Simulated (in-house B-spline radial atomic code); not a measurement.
**Rf²⁺: [Kr] 4d10 4f14 5s2 (5p1/2)2 (5p3/2)3 5d10 5f14 6s2 6p6 6d1 7s2 (with a hole in an inner shell)**

All numbers are computed (Dirac-Hartree-Fock, average of the jj configuration; Fermi nucleus of rms radius 5.95324 fm) with a radial B-spline atomic code at the basis-set limit, not measured.

Effective charges: Z_r = [3n² - l(l+1)]/(2<r>) from the radius, Z_e = n√(-2ε) from the energy, and Slater's rules. Values are occupation-weighted means over j. An effective charge above Z reflects the relativistic contraction of the inner shells.

```csv
shell,electrons,ε (eV),<r> (bohr),Z_r,Z_e,Slater
1s,2,-158110,0.01124,133.40,107.80,103.70
2s,2,-31262,0.04624,129.77,95.87,99.85
2p,6,-25470,0.04466,111.95,86.53,99.85
3s,2,-8311.6,0.1213,111.28,74.15,92.75
3p,6,-6703.1,0.1273,98.20,66.59,92.75
3d,10,-5234.4,0.1188,88.38,58.84,82.85
4s,2,-2339.6,0.2612,91.90,52.45,76.25
4p,6,-1801.8,0.2838,81.03,46.03,76.25
4d,10,-1253.2,0.2962,70.91,38.39,64.85
4f,14,-761.4,0.2847,63.22,29.92,53.45
5s,2,-592.93,0.5283,70.98,33.01,46.70
5p,5,-424.72,0.5919,61.66,27.94,46.70
5d,10,-222.21,0.6897,50.02,20.21,33.85
6s,2,-115.42,1.138,47.47,17.48,15.20
6p,6,-66.488,1.399,37.88,13.26,15.20
5f,14,-53.823,0.8995,35.02,9.94,22.45
6d,1,-24.586,2.114,24.13,8.07,5.00
7s,2,-23.306,2.843,25.85,9.16,5.00
```

The least bound orbital is 7s1/2 at -23.31 eV, and it is also the most diffuse (<r> = 2.843 bohr). The part-filled 5p shell lies below the filled 7s shell in orbital energy.

For the 1s electron the small component carries 17.1 % of the norm, the zero-frequency Breit interaction raises the level by 793.8 eV, self-energy by 590.1 eV, and vacuum polarisation lowers it by 179.7 eV.

The run behind this took 2.1 s of wall time on one thread (processor not recorded).
